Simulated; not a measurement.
Consider the formal exchange of groups at a Ge–Ge bond: `[Cl][GeH2][GeH2][Cl]` + `CCF` → `[F][GeH2][Cl]` + `C[CH2][GeH2][Cl]`.

Calculated with an electronic-structure code (gas phase, PBE0-D4/def2-TZVP geometries, no zero-point term in ΔE). CCSD(T)/CBS adds triple-zeta CCSD(T) − MP2 to the extrapolated MP2 energy (def2 sets, frozen cores). DFT in def2-TZVPP. HSE06 is defined as in plane-wave codes. For Ge outer-core shells are correlated without core-valence functions, which leaves a few kJ/mol of doubt a bond. Scalar relativity is left out up to krypton. One conformer a species, not always the lowest.

Question: Is it downhill or uphill in electronic energy at CCSD(T)/CBS, and by how much? (Best estimate.)

Answer: The calculation gave: Downhill: ΔE = -104.7 kJ/mol.

Question: What do these levels give: LDA (SPW92), B97M-V, ωB97X-V, B2PLYP, r2SCAN, r2SCAN0, HSE06, CAM-B3LYP, HF/def2-SVP, MP2/def2-TZVPP, CCSD/def2-TZVPP, SCS-MP2/def2-QZVPP? (Best estimate.)

Answer: The calculation gave: LDA (SPW92) -85.4, B97M-V -103.5, ωB97X-V -99.6, B2PLYP -101.1, r2SCAN -97.2, r2SCAN0 -97.4, HSE06 -89.3, CAM-B3LYP -96.2, HF/def2-SVP -93.7, MP2/def2-TZVPP -116.9, CCSD/def2-TZVPP -104.5, SCS-MP2/def2-QZVPP -114.4 kJ/mol.

Largest T1 diagnostic among the species: 0.011.

In def2-TZVPP, CCSD(T) changes the Hartree–Fock value by −4.8 kJ/mol (the triples alone add −1.1 kJ/mol) and MP2 changes it by −16.1 kJ/mol. Leaving LDA and LC-ωPBE aside and taking each functional with its dispersion term where it has one, the values, not all of them listed here, spread over 16.9 kJ/mol, from B97M-V to PBE-D4.

Wall-clock times of runs on species here (5 to 11 atoms): PBE-D4/def2-TZVPP single point (4 runs), 1.6 to 2.4 s each; CCSD(T)/def2-SVP single point (4 runs), 0.85 to 8 s each; PBE0-D4/def2-TZVP relaxation (4 runs), 9.5 to 40 s each; CCSD(T)/def2-TZVPP single point (4 runs), 9.5 s to 3.2 min each. They ran on 2 to 4 threads of Arm Neoverse V2 (where recorded). Some hosts were shared with other jobs. The program was a development build.
